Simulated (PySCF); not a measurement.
Intended: C$_{3}$H$_{11}$ClSi$_{2}$, singlet, geometry from GFN2-xTB, PySCF with CASSCF(6,4)/STO-3G.

Input for PySCF:
```python
from pyscf import gto, scf, mcscf
import numpy

mol = gto.Mole()
mol.atom = '''
    Si    1.185953   -0.189093   -0.789788
    Cl    2.303250   -0.778680    0.803873
    Si   -0.993727    0.295108   -0.114988
    C    -2.021336    0.820473   -1.636730
    C    -1.830880   -1.229849    0.679893
    C    -1.027146    1.724266    1.155718
    H     1.310377   -1.282390   -1.759386
    H     1.924712    0.938006   -1.368372
    H    -2.057510    0.032197   -2.382597
    H    -3.045211    1.055482   -1.361385
    H    -1.602082    1.701244   -2.113682
    H    -1.893360   -2.057047   -0.021722
    H    -2.841224   -1.007070    1.012622
    H    -1.271252   -1.577143    1.543831
    H    -0.614790    2.637141    0.734882
    H    -2.038469    1.945356    1.486601
    H    -0.441437    1.478244    2.036947
'''
mol.basis = 'sto-3g'
mol.charge = 0
mol.spin = 0
mol.verbose = 4
mol.build()

mf = scf.RHF(mol)
mf.kernel()
mc = mcscf.CASSCF(mf, 4, 6)
mc.fix_spin_(ss=0.0)
mc.max_cycle_macro = 1
mc.kernel()
occ = numpy.linalg.eigvalsh(mc.fcisolver.make_rdm1(mc.ci, mc.ncas, mc.nelecas))[::-1]
ss = mc.fcisolver.spin_square(mc.ci, mc.ncas, mc.nelecas)[0]
print('natural occupations', occ.round(4), ' <S^2>', round(ss, 4))
```

The log (banner, timings and long lists left out):

```
******** <class 'pyscf.mcscf.mc1step.CASSCF'> ********
CAS (3e+3e, 4o), ncore = 34, nvir = 15
max_cycle_macro = 1
max_cycle_micro = 4
conv_tol = 1e-07
conv_tol_grad = None
orbital rotation max_stepsize = 0.02
orbital rotation threshold for CI restart = 0.01
augmented hessian ah_max_cycle = 30
augmented hessian ah_conv_tol = 1e-12
augmented hessian ah_linear dependence = 1e-14
augmented hessian ah_level shift = 1e-08
augmented hessian ah_start_tol = 2.5
augmented hessian ah_start_cycle = 3
augmented hessian ah_grad_trust_region = 3
kf_trust_region = 3
kf_interval = 4
ci_response_space = 4
ci_grad_trust_region = 3
with_dep4 0
natorb = False
canonicalization = True
sorting_mo_energy = False
ao2mo_level = 2
internal_rotation = False
******** <class 'pyscf.fci.addons.SpinPenaltyFCISolver'> ********
max. cycles = 50
conv_tol = 1e-08
davidson only = True
linear dependence = 1e-12
level shift = 0.001
max iter space = 12
nroots = 1
pspace_size = 400
spin = None
CASCI E = -1144.54657294321  S^2 = 0.0000000
Set conv_tol_grad to 0.000316228
macro iter   1 ( 21 JK    4 micro), CASSCF E = -1144.55095062638  dE = -4.37768317e-03  S^2 = 0.0000000
               |grad[o]|=0.00481  |grad[c]|=0.0225  |ddm|=0.00911  |maxRot[o]|=0.306
1-step CASSCF not converged,   1 macro ( 21 JK   4 micro) steps
CASSCF canonicalization
Density matrix diagonal elements [1.99993604 1.99997202 1.9869601  0.01313184]
CASSCF energy = -1144.55095062638
CASCI E = -1144.55095062638  E(CI) = -5.90582684397782  S^2 = 0.0000000
natural occupations [2.     1.9999 1.987  0.0131]  <S^2> 0.0
```

**Question.** Diagnose this run.

**Answer.** max_cycle_macro is too small. The run doesn't converge: `1-step CASSCF not converged,   1 macro ( 21 JK   4 micro) steps`. Mend: leave the default.
```diff
 mc.fix_spin_(ss=0.0)
-mc.max_cycle_macro = 1
 mc.kernel()
```
The mended run converges to -1144.55544 Eh.
